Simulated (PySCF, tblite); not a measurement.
Isomers of C7H11FSi2. All values are computed: GFN2-xTB (tblite) harmonic vibrations without scaling, gas phase. Against measured fundamentals such values can be off by several per cent, at times by over 20. Modes of hydrogen on silicon can be 10 to 20 % off. One conformer each.

Electronic energies: PBE0/pcSseg-1 single points on the GFN2-xTB geometries (PySCF, gas phase).

```
                        SMILES  electronic energy, lowest = 0 (kJ/mol)
C#C[C@@]1(F)[SiH2]CC=C1[SiH2]C                                   248.9
  C#C[Si@@]1(F)C=C(CCC)[SiH2]1                                    79.8
      C[SiH2]c1ccc([SiH3])cc1F                                     0.0
```

Task: How do GFN2-xTB zero-point energies change the relative energies?

Result: 
| SMILES | ZPE (kJ/mol) | of it from modes above 1550 cm⁻¹ | electronic (kJ/mol) | with ZPE, lowest = 0 (kJ/mol) | lowest mode (cm⁻¹) | rings |
| --- | --- | --- | --- | --- | --- | --- |
| C[SiH2]c1ccc([SiH3])cc1F | 384.0 | 186.5 | 0.0 | 0.0 | 19i | 1 |
| C#C[Si@@]1(F)C=C(CCC)[SiH2]1 | 401.4 | 212.3 | 79.8 | 97.1 | 21 | 1 |
| C#C[C@@]1(F)[SiH2]CC=C1[SiH2]C | 382.4 | 206.1 | 248.9 | 247.3 | 25 | 1 |

The zero-point energies span 19.0 kJ/mol, from `C#C[C@@]1(F)[SiH2]CC=C1[SiH2]C` to `C#C[Si@@]1(F)C=C(CCC)[SiH2]1`. Slightly imaginary modes are left out of the zero-point energy: `C[SiH2]c1ccc([SiH3])cc1F` 19.3i cm⁻¹. The order is unchanged.

Task: And how do the electronic energies of GFN2-xTB itself compare?

Result: `C[SiH2]c1ccc([SiH3])cc1F` 0.0; `C#C[Si@@]1(F)C=C(CCC)[SiH2]1` 179.6; `C#C[C@@]1(F)[SiH2]CC=C1[SiH2]C` 245.1 kJ/mol, lowest = 0. Against the energies above, taken from the same isomer `C[SiH2]c1ccc([SiH3])cc1F`, the largest difference is 99.8 kJ/mol.

Wall times with 21 atoms in the input: PBE0/pcSseg-1 NMR shielding in PySCF (3 runs), 91 s to 2.2 min each. They ran on one thread of Arm Neoverse N1. The times give a sense of scale. The hosts were shared with other jobs, which can slow a run.
